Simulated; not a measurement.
Task: These are the eigenvalues of the occupied orbitals of an atom or ion with whole-number occupations (eV). All-electron calculation, scalar-relativistic Kohn-Sham, PW91, spin-polarised, spherical densities, finite nucleus; Fermi nuclear charge, rms radius of each element as measured or else 0.836 A^(1/3) + 0.57 fm. Program: a radial shooting solver on a logarithmic mesh with Libxc functionals.

| orbital | eigenvalue |
|---|---|
| 1s down | -161666.4 |
| 1s up | -161666.4 |
| 2s up | -31928.75 |
| 2s down | -31928.70 |
| 2p up | -25032.69 |
| 2p down | -25032.65 |
| 3s up | -8412.199 |
| 3s down | -8412.190 |
| 3p up | -6551.960 |
| 3p down | -6551.951 |
| 3d up | -5261.282 |
| 3d down | -5261.257 |
| 4s up | -2326.241 |
| 4s down | -2326.209 |
| 4p up | -1722.305 |
| 4p down | -1722.276 |
| 4d up | -1230.409 |
| 4d down | -1230.374 |
| 4f up | -749.3918 |
| 4f down | -749.3602 |
| 5s up | -578.1217 |
| 5s down | -578.0438 |
| 5p up | -381.3453 |
| 5p down | -381.2821 |
| 5d up | -208.5237 |
| 5d down | -208.4621 |
| 6s up | -111.2357 |
| 6s down | -110.7367 |
| 6p up | -64.2963 |
| 6p down | -63.2601 |
| 5f up | -50.8123 |
| 5f down | -50.5508 |
| 6d up | -28.0914 |

Which element is it, and in what charge state? The configuration may be excited. Open shells, if any, are filled with parallel spins first.

Result: Z = 105, dubnium, charge +3: Db3+ in [Rn] 5f14 6d2. The list shows which subshells hold electrons but not how many an open one holds; the 1s level, -5941.1 hartree, gives Z - s = 109.0 by -(Z - s)^2/2, which with screening and relativity narrows Z to a few neighbours, and the depths of the outer levels then fix element, charge and occupations together.

The calculation behind this took 0.55 s (wall time) on one thread (processor not recorded).
